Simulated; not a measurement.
Kinetic energies: the exact non-interacting value of the Kohn-Sham orbitals and orbital-free approximations, as 100 (|E| - |E exact|)/|E exact|, negative where the magnitude is too small. Species: Ba2+ [Xe]; Og [Rn] 5f14 6d10 7s2 7p6; Ga2+ [Ar] 3d10 4s1; Hg [Hg]. Method: non-relativistic Kohn-Sham, PBE, spin-polarised, spherical densities, point nucleus; computed with a radial shooting solver on a logarithmic mesh with Libxc functionals. Every spin shell is full or empty, so the densities are truly spherical. Functionals are evaluated on that one density, not self-consistently.

| functional | Ba2+ | Og | Ga2+ | Hg |
|---|---|---|---|---|
| exact (hartree) | 7882.52 | 46322.7 | 1922.35 | 18408.3 |
| Thomas-Fermi | -5.15 | -4.08 | -6.26 | -4.62 |
| von Weizsacker | -59.94 | -68.94 | -51.16 | -64.60 |
| TF + vW | +34.90 | +26.98 | +42.57 | +30.78 |
| TF + vW/9 | -0.70 | -0.63 | -0.84 | -0.69 |
| TF + vW/5 | +2.86 | +2.13 | +3.51 | +2.46 |
| LC94 | +0.04 | +0.03 | -0.08 | +0.02 |
| APBEK | +0.08 | +0.04 | +0.01 | +0.04 |
| revAPBEK | +0.25 | +0.15 | +0.25 | +0.18 |
| Perdew 92 | -0.69 | -0.62 | -0.82 | -0.68 |
| Thakkar | -0.64 | -0.89 | -0.53 | -0.78 |
| Pearson | -0.92 | -0.74 | -1.25 | -0.84 |
| LKT | +18.35 | +13.75 | +23.09 | +15.91 |
| PG1 | +14.38 | +10.68 | +18.29 | +12.40 |
| DePristo-Kress | -0.14 | -0.21 | -0.17 | -0.20 |
| Ernzerhof | -0.44 | -0.46 | -0.45 | -0.48 |

Run times: 4 timed runs behind this took 0.25 to 0.54 s of wall time each, on one thread (processor not recorded).
